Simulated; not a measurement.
Cu(NH3)(NCS) (CH₃CuN₂S). The state is a singlet with charge 0. Geometry PBE-D4/def2-SVP, basis def2-TZVP.

```xyz
8

Cu   -0.0418    0.0194   -0.0414
N    -1.3254    0.6531   -1.3263
H    -0.9389    0.6947   -2.2821
H    -1.6645    1.6031   -1.1091
H    -2.1619    0.0513   -1.3777
N     1.1502   -0.5691    1.1518
C     1.9536   -0.9627    1.9549
S     3.0288   -1.4898    3.0298
```

| run | HOMO (eV) | LUMO (eV) |
| --- | --- | --- |
| A | -5.62 | -1.21 |
| B | -5.17 | -1.16 |
| C | -8.02 | 1.04 |
| D | -5.78 | -0.80 |
| E | -4.76 | -1.43 |
| F | -4.75 | -2.09 |

The runs used HF, LDA (SPW92), PBE0, r2SCAN, r2SCAN0, r2SCANh. Estimate which is which.

A PBE0 (25 % exact exchange); B r2SCANh (10 % exact exchange); C HF (100 % exact exchange); D r2SCAN0 (25 % exact exchange); E r2SCAN (0 % exact exchange); F LDA (SPW92) (0 % exact exchange). Exact exchange lowers occupied and raises empty levels; among semilocal functionals meta-GGAs tend to open the gap a little, and such runs are hard to tell apart. The gap grows from 2.66 eV (LDA (SPW92)) to 9.06 eV (HF).

Time and hardware: 6 timed runs behind this (inputs of 8 atoms) took 1.9 to 7.5 s of wall time each (median 6.3 s), on 2 threads of AMD EPYC 7R13. Launch command: `dft run in.yaml --threads 2 --pin off --events-out ev --progress --plain --max-ram 32768MiB --backend cpu`. The hosts were shared, and the program was a development build.
